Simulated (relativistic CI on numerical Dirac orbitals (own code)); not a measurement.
**Radial parameters of Np41+**

These numbers are calculated, not measured: Dirac-Coulomb-Breit CI, orbitals from a KLI potential per configuration, QED by a radiative potential, unscaled Slater integrals (own radial code, finite nucleus).

Slater integrals F^k, G^k are unscaled and averaged over j, outside the closed core [Ar] 3d10 4p6 4d10; ζ comes from projecting the Hamiltonian with its Breit term on Σ l·s of the shell.

- 4s2 4f6: F^2(4f,4f) = 345570, F^4(4f,4f) = 226060, F^6(4f,4f) = 165580, ζ(4f) = 33361 cm⁻¹; <r>(4f) = 0.306, <r^2>(4f) = 0.1067 (bohr units).
- 4s2 4f5 5s: F^2(4f,4f) = 348060, F^4(4f,4f) = 227780, F^6(4f,4f) = 166880, ζ(4f) = 33912, G^3(4f,5s) = 45746 cm⁻¹; <r>(4f) = 0.3041, <r^2>(4f) = 0.1054, <r>(5s) = 0.5477, <r^2>(5s) = 0.3349 (bohr units).
- 4s2 4f5 5p: F^2(4f,4f) = 348230, F^4(4f,4f) = 227910, F^6(4f,4f) = 166980, ζ(4f) = 33968, F^2(4f,5p) = 140450, G^2(4f,5p) = 40085, G^4(4f,5p) = 38859, ζ(5p) = 544970 cm⁻¹; <r>(4f) = 0.304, <r^2>(4f) = 0.1053, <r>(5p) = 0.5808, <r^2>(5p) = 0.3783 (bohr units).

Averages of the first 5 configurations, taken without configuration mixing, which lowers the lowest level and can move excited configurations by several eV; other configurations of the list can lie among them:

```
Configuration  Parity  States  Average energy above the lowest level (eV)
      4s2 4f6    even    3003                                        63.7
   4s2 4f5 5s     odd    4004                                       400.9
   4s2 4f5 5p    even   12012                                       543.5
       4s 4f7     odd    6864                                      1164.4
   4s2 4f5 6s     odd    4004                                       988.2
```

The calculation behind this took 1.3 s on one thread (processor not recorded).
